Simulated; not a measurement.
Series: Ge29H36 with surface Ge-H replaced by Ge-F. Gas-phase values, no solvent. Each species was relaxed from one start; no search for lower structures was made at this level.

Quantity: redistribution energy (mixed species minus the weighted end members), in kcal/mol.

A: 2 of 12 monohydride sites: Ge29H34(F)2 nanodot, groups spread as far apart as possible
B: 9 of 12 monohydride sites: Ge29H27(F)9 nanodot, groups spread as far apart as possible
C: 6 of 12 monohydride sites: Ge29H30(F)6 nanodot, groups spread as far apart as possible
D: 1 of 12 monohydride sites: Ge29H35(F)1 nanodot, groups spread as far apart as possible
E: 4 of 12 monohydride sites: Ge29H32(F)4 nanodot, groups spread as far apart as possible

Problem. Rank these by redistribution energy (mixed species minus the weighted end members) (lowest first), as PBE-D3(BJ)/def2-SVP gives it.

Solution. C (-5.09 kcal/mol), E (-4.67 kcal/mol), B (-3.56 kcal/mol), A (-2.34 kcal/mol), D (-1.20 kcal/mol)
